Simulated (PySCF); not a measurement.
Field gradients from PBE0/pcSseg-1 densities (PySCF, non-relativistic) at GFN2-xTB geometries, isolated species, one conformer each; χzz is the principal value of largest magnitude, with Q(14N) = 0.02044 b, Q(17O) = −0.0256 b. GFN2-xTB bond lengths can be off by several hundredths of an ångström, more for odd bonds, and the gradients follow them. The small basis limits the accuracy of the gradients.

Q: These 14N couplings (χzz in MHz, η) are listed in rising order: (-5.988, 0.04); (-5.048, 0.24); (-4.734, 0.12); (-4.540, 0.12); (-4.128, 0.54); (-3.767, 0.13). Assign them to: N8 (pyridine-type nitrogen) in `[CH3:1][O:2][c:3]1[cH:4][n:5][cH:6][cH:7][n:8]1`; the nitrogen bridging silicon atoms of `CN([SiH3])[Si@@H](C)P`; the nitrile nitrogen of `N#C/C=C\C[SiH2]CO[SiH3]`; N5 (amide nitrogen) in `[N:1]#[C:2][C@@H:3]1[CH2:4][NH:5][C:6](=[O:7])[CH2:8]1`; N5 (pyridine-type nitrogen) in `[CH3:1][SiH2:2][O:3][c:4]1[n:5][cH:6][n:7][s:8]1`; N6 (pyridine-type nitrogen) in `[CH3:1][O:2][c:3]1[cH:4][cH:5][n:6][n:7][cH:8]1`.

A: -5.988 MHz, η 0.04: N6 (pyridine-type nitrogen) in `[CH3:1][O:2][c:3]1[cH:4][cH:5][n:6][n:7][cH:8]1`; -5.048 MHz, η 0.24: N8 (pyridine-type nitrogen) in `[CH3:1][O:2][c:3]1[cH:4][n:5][cH:6][cH:7][n:8]1`; -4.734 MHz, η 0.12: N5 (amide nitrogen) in `[N:1]#[C:2][C@@H:3]1[CH2:4][NH:5][C:6](=[O:7])[CH2:8]1`; -4.540 MHz, η 0.12: the nitrile nitrogen of `N#C/C=C\C[SiH2]CO[SiH3]`; -4.128 MHz, η 0.54: the nitrogen bridging silicon atoms of `CN([SiH3])[Si@@H](C)P`; -3.767 MHz, η 0.13: N5 (pyridine-type nitrogen) in `[CH3:1][SiH2:2][O:3][c:4]1[n:5][cH:6][n:7][s:8]1`.

Question: Rank these 17O sites by the size of the quadrupole coupling, smallest first.
A. The silyl ether oxygen of `N#C[C@@H]1CO[SiH2]CC[SiH2]1`
B. The silyl ether oxygen of `C=CC[SiH2][C@@H](C#N)O[SiH3]`
C. O8 (carbonyl oxygen) in `[CH2:1]=[C:2]([CH2:3][C:4](=[O:5])[Cl:6])[C:7](=[O:8])[Cl:9]`
D. The ketone oxygen of `CNP1CCC(=O)CC1`

Answer: C (9.443 MHz), A (10.54 MHz), B (11.20 MHz), D (12.29 MHz).

All sites together:

```tsv
nucleus	site	Vzz (au)	η	χzz (MHz)
14N	N8 (pyridine-type nitrogen) in [CH3:1][O:2][c:3]1[cH:4][n:5][cH:6][cH:7][n:8]1	-1.051	0.24	-5.048
14N	the nitrogen bridging silicon atoms of CN([SiH3])[Si@@H](C)P	-0.859	0.54	-4.128
14N	the nitrile nitrogen of N#C/C=C\C[SiH2]CO[SiH3]	-0.945	0.12	-4.540
14N	N5 (amide nitrogen) in [N:1]#[C:2][C@@H:3]1[CH2:4][NH:5][C:6](=[O:7])[CH2:8]1	-0.986	0.12	-4.734
14N	N5 (pyridine-type nitrogen) in [CH3:1][SiH2:2][O:3][c:4]1[n:5][cH:6][n:7][s:8]1	-0.784	0.13	-3.767
14N	N6 (pyridine-type nitrogen) in [CH3:1][O:2][c:3]1[cH:4][cH:5][n:6][n:7][cH:8]1	-1.247	0.04	-5.988
17O	O8 (carbonyl oxygen) in [CH2:1]=[C:2]([CH2:3][C:4](=[O:5])[Cl:6])[C:7](=[O:8])[Cl:9]	-1.570	0.40	9.443
17O	the silyl ether oxygen of N#C[C@@H]1CO[SiH2]CC[SiH2]1	1.752	0.27	-10.54
17O	the ketone oxygen of CNP1CCC(=O)CC1	-2.044	0.50	12.29
17O	the silyl ether oxygen of C=CC[SiH2][C@@H](C#N)O[SiH3]	1.862	0.36	-11.20
```

Timing: 10 timed runs behind this (PBE0/pcSseg-1 NMR shielding; inputs of 13 to 21 atoms) took 17 s to 2.5 min of wall time each (median 40 s), on one thread of various Arm Neoverse and Intel Xeon processors (where recorded). Some hosts were shared, so the times are rough.
